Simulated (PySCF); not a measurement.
disodium (Na₂), singlet, at a GFN2-xTB geometry (such geometries of metal compounds can be far from the true shape).

The PySCF input:
```python
from pyscf import gto, scf, dft

mol = gto.M(
    atom='''
Na   -0.000000   -0.000000   -1.366349
Na    0.000000    0.000000    1.366349
''',
    basis='def2-tzvp',
    charge=0,
    spin=0,
    verbose=4,
)

mf = dft.RKS(mol)
mf.xc = 'pbe'
mf.kernel()
mf.analyze()
```

Question: What does this run give for the nuclear repulsion energy, total energy, HOMO-LUMO gap, number of basis functions, dipole moment, HOMO energy?

Answer: 
```json
{
 "nuclear_repulsion_energy": "23.4312 Eh",
 "total_energy": "-8825.9097 eV",
 "HOMO-LUMO gap": "1.55 eV",
 "number_of_basis_functions": "64",
 "dipole_moment": "0.00 D",
 "HOMO energy": "-3.23 eV"
}
```
